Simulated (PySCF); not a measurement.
Input of a run (PBE0-D3(BJ)/def2-SVP geometry optimisation, gas phase, def2 core potentials past Kr (PySCF 2.14.0)), started from GFN2-xTB:
```
{"job": {"xc": "PBE0", "basis": "def2-SVP", "d3": "d3bj", "grid": 1, "maxiter": 30, "shake": 0.03, "kind": "geom"}, "charge": 0, "multiplicity": 1}
In    -0.171370    -0.454010    -1.746020
N     -0.269840    -0.438450     0.627130
C      0.368990     0.700840     1.233880
H      0.277710    -1.295580     0.908060
H     -1.237130    -0.476800     0.890990
H      0.387690     0.670640     2.345290
H      1.496840     0.714540     0.928790
H      0.000800     1.648030     0.913880
Cl     2.041920    -0.375700    -2.035650
Cl    -1.383420     1.591250    -2.048410
Cl    -1.414130    -2.370270    -1.987050
```

Output (energies in Eh, forces in Eh/bohr):
```
step   0  E = -1665.71631622  max force = 0.065394
step   1  E = -1665.72954476  max force = 0.007921
step   2  E = -1665.73031431  max force = 0.003753
step   3  E = -1665.73044970  max force = 0.001087
step   4  E = -1665.73048812  max force = 0.000533
step   5  E = -1665.73052013  max force = 0.000351
step   6  E = -1665.73053242  max force = 0.000358
optimisation converged
```

Summarise the run.

The energy falls by 37.3 kJ/mol over 7 energy and gradient evaluations, the largest force component goes from 0.0654 to 3.6e-04 Eh/bohr, and the atoms move by 0.075 Å rms after alignment. The bond that changes most is In1–Cl9 (ends: indium bonded to 3 Cl and N; chlorine bonded to In), which lengthens by 0.117 Å. Bonds longer at the end by more than 0.005 Å: 5 of 10; shorter: 5. Among the angles that change most is H4–N2–H5, from 113.5° to 106.2°. The energy never rose by more than 1e-6 Eh on the way. The first step brought 93 % of the lowering.

What are the final bond lengths?

In1–N2 2.286 Å, In1–Cl9 2.351 Å, In1–Cl10 2.348 Å, In1–Cl11 2.345 Å, N2–C3 1.468 Å, N2–H4 1.021 Å, N2–H5 1.022 Å, C3–H6 1.100 Å, C3–H7 1.098 Å, C3–H8 1.098 Å. Numbering counts from 1 in the input's order; the species is In(NH2Me)Cl3 (`C[NH2]->[In]([Cl])([Cl])[Cl]`).

The run used 133 basis functions and 44 SCF cycles in all. Hardware: an Intel Xeon 6975P-C with one thread, shared host with 192 logical CPUs at a one-minute load of 96. Cost: 57 s of wall time, 0.52 GiB resident at most.

Whether it is a minimum is left open (no frequencies).
